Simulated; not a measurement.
A made-up structure of C2H5BO, singlet:

| atom | x (Å) | y (Å) | z (Å) |
| --- | --- | --- | --- |
| B1 | 0.0927 | 0.5304 | -0.5982 |
| O2 | -0.2207 | 1.7976 | -0.2542 |
| C3 | -0.0030 | -0.5066 | 0.2852 |
| C4 | 0.3080 | -1.7418 | -0.0636 |
| H5 | -0.1232 | 2.4727 | -0.9438 |
| H6 | -0.5254 | 1.9909 | 0.6462 |
| H7 | -0.3502 | -0.2296 | 1.2777 |
| H8 | 0.2216 | -2.5406 | 0.6594 |
| H9 | 0.6501 | -1.9745 | -1.0640 |

It is relaxed with PBE-D4/def2-SVP and then PBE0-D4/def2-TZVP. Atoms count as bonded within 1.22 times the sum of their covalent radii (H–H: 0.88 Å). The end point is not checked to be a true minimum.

Task: Does its bonding change? (A judgement: the text doesn't fix the answer.)

Result: The calculation gives: No: no bond forms or breaks.

Where it ends: The first stage lowers the energy by 1.41 eV in 9 steps. It ends as C₂H₅BO ([CH2][CH][B][OH2]):
```
9
angstrom
B 0.1927 0.5341 -0.9227
O -0.2386 1.8555 -0.2292
C 0.0225 -0.5167 0.2130
C 0.3018 -1.8021 -0.0123
H -0.2024 2.6431 -0.7785
H -0.5471 2.0162 0.6986
H -0.3274 -0.2427 1.2215
H 0.1988 -2.5728 0.7466
H 0.6496 -2.1160 -0.9919
```

Labels in which every atom is bracketed show which atoms are joined, not bond orders.

For scale, one of the runs: PBE0-D4/def2-TZVP relaxation, 154 basis functions, launched by `dft run in.yaml --threads 2 --pin off --events-out ev --progress --plain --max-ram 4352MiB`. The run took about 29 s on 2 CPU threads of an Arm Neoverse V2 (shared host).
